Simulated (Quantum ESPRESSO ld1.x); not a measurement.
Values are calculated unless marked as measured or tabulated.
Problem. Fr1.1+, 85.9 electrons, occupied as [Xe] 4f13.9 5d10 6s2 6p6 (fractional occupations, a model configuration). Code: ld1.x of Quantum ESPRESSO 7.5. Model: Dirac Kohn-Sham, BLYP, spin-unpolarised, spherical densities, point nucleus; open shells are shared between the two j in proportion to 2j + 1.

Spin-orbit splittings of the eigenvalues, e(l+1/2) - e(l-1/2), with zeta = 2 splitting/(2l+1) and mean radii in bohr:

| shell | occ. | splitting (eV) | zeta (eV) | <r> j=l-1/2 | <r> j=l+1/2 |
|---|---|---|---|---|---|
| 2p | 6 | 2911 | 1941 | 0.05010 | 0.05966 |
| 3p | 6 | 660.5 | 440.4 | 0.1506 | 0.1679 |
| 3d | 10 | 137.6 | 55.03 | 0.1453 | 0.1505 |
| 4p | 6 | ? | ? | 0.3494 | 0.3849 |
| 4d | 10 | 31.11 | 12.45 | 0.3848 | 0.3958 |
| 4f | 13.9 | 7.641 | 2.183 | 0.3940 | 0.3997 |
| 5p | 6 | 36.01 | 24.01 | 0.7879 | 0.8705 |
| 5d | 10 | 5.007 | 2.003 | 1.014 | 1.046 |
| 6p | 6 | 4.713 | 3.142 | 2.032 | 2.313 |

Estimate the 4p splitting.

Solution. 167.3 eV (zeta = 111.5 eV).

Run time: the calculation behind this took 0.91 s of wall time on one thread of Intel Xeon at 2.6 GHz. The host was shared with other jobs, which can slow a run.
